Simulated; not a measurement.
Exchange energies: the exact (Fock) value of the Kohn-Sham orbitals and density-functional approximations, as 100 (|E| - |E exact|)/|E exact|, negative where the magnitude is too small. Species: O+ [He] 2s2 2p3; Th4+ [Rn]. Calculated with a radial shooting solver on a logarithmic mesh with Libxc functionals: non-relativistic Kohn-Sham, PBE, spin-polarised, spherical densities, point nucleus. Every spin shell is full or empty, so the densities are truly spherical. Functionals are evaluated on that one density, not self-consistently.

functional             O+      Th4+
exact (hartree)  -7.88514  -414.734
LDA                -10.39     -3.66
B88                 -0.11     +0.02
PBE                 -0.78     -0.38
PBEsol              -4.40     -1.76
revPBE              +0.03     -0.30
RPBE                +0.27     -0.27
AM05                -8.55     -3.48
SOGGA               -4.49     -1.77
B86b                -0.04     -0.05
revTPSS             -0.08     -0.94
MVS                 -0.23     +0.02

Cost: of two timed runs behind this, the shorter needed 0.1 s of wall time and the longer 0.32 s, on one thread (processor not recorded).
